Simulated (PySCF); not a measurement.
Choosing a molecule for a target property.

All species are isolated and taken at one optimised geometry, non-relativistic unless stated. Electronic properties by PySCF.

The conformers computed, where there is a choice (atom-mapped SMILES and torsion angles):
- `[CH3:1][C:2]#[C:3][P:4]([CH2:5][CH3:6])[CH2:7][PH2:8]`: C3–P4–C5–C6 72°, C3–P4–C7–P8 -76°, H–P8–C7–P4 -45°, H–P8–C7–P4 47°
- `[CH3:1][NH:2][c:3]1[cH:4][cH:5][cH:6][cH:7][c:8]1[SH:9]`: C1–N2–C3–C4 17°, H–S9–C8–C7 -6°
- `[O:1]=[C:2]([SiH3:3])[O:4][Si@H:5]([SiH3:6])[CH2:7][Cl:8]`: O1–C2–O4–Si5 -5°, C2–O4–Si5–Si6 -2°, O4–Si5–C7–Cl8 71°
- `[CH3:1][SiH2:2][NH:3][SiH2:4][CH2:5][CH2:6][C:7]#[N:8]`: C1–Si2–N3–Si4 12°, Si2–N3–Si4–C5 175°, N3–Si4–C5–C6 178°, Si4–C5–C6–C7 179°
- `[O:1]=[CH:2][O:3][CH2:4]/[CH:5]=[C:6]1\[CH2:7][CH2:8][S:9]1`: O1–C2–O3–C4 0°, C2–O3–C4–C5 174°, O3–C4–C5–C6 -111°
- `[CH3:1][CH2:2][S:3](=[O:4])(=[O:5])[C@H:6]([CH3:7])[O:8][CH:9]=[O:10]`: C1–C2–S3–O4 -72°, C2–S3–C6–C7 -173°, S3–C6–O8–C9 -87°, C6–O8–C9–O10 1°
- `[CH:1]#[C:2][CH2:3][P:4]([CH3:5])[P:6]([CH3:7])[CH3:8]`: C2–C3–P4–C5 -70°, C3–P4–P6–C7 -83°

Question: Wanted: dipole moment between 2.2 D and 2.7 D (PBE0/pcSseg-1) and HOMO–LUMO gap below 6.8 eV (PBE0/pcSseg-1), at GFN2-xTB geometries. Which candidate meets both?
A. `CNc1ccccc1S`
B. `C[SiH2]N[SiH2]CCC#N`
C. `CC#CP(CC)CP`
D. `O=C([SiH3])O[Si@H]([SiH3])CCl`
E. `O=COC/C=C1\CCS1`
F. `CCS(=O)(=O)[C@H](C)OC=O`

Answer: E. Computed values:
```csv
species,dipole moment,HOMO–LUMO gap
CNc1ccccc1S,1.04 D,5.56 eV
CC#CP(CC)CP,2.11 D,6.66 eV
O=COC/C=C1\CCS1,2.26 D,6.18 eV
O=C([SiH3])O[Si@H]([SiH3])CCl,2.59 D,6.94 eV
CCS(=O)(=O)[C@H](C)OC=O,2.89 D,7.51 eV
C[SiH2]N[SiH2]CCC#N,3.94 D,7.75 eV
```

Question: Wanted: HOMO energy below -7.7 eV (PBE0/pcSseg-1) and smallest rotational constant below 0.65 GHz (GFN2-xTB), at GFN2-xTB geometries. Which candidate meets both?
A. `N#CCC[SiH2]N[SiH2]C`
B. `C#CCP(C)P(C)C`
C. `P(C#CC)(CC)CP`
D. `O=C([SiH3])O[Si@H]([SiH3])CCl`

Answer: D. Computed values:
```csv
species,HOMO energy,smallest rotational constant
O=C([SiH3])O[Si@H]([SiH3])CCl,-7.89 eV,0.537 GHz
N#CCC[SiH2]N[SiH2]C,-7.47 eV,0.402 GHz
P(C#CC)(CC)CP,-6.61 eV,0.613 GHz
C#CCP(C)P(C)C,-6.23 eV,0.689 GHz
```

Timing: 7 timed runs behind this (PBE0/pcSseg-1 NMR shielding; inputs of 17 to 20 atoms) took 33 to 77 s of wall time each (median 46 s), on one thread of various Arm Neoverse and Intel Xeon processors. The hosts were shared, so the times are rough.
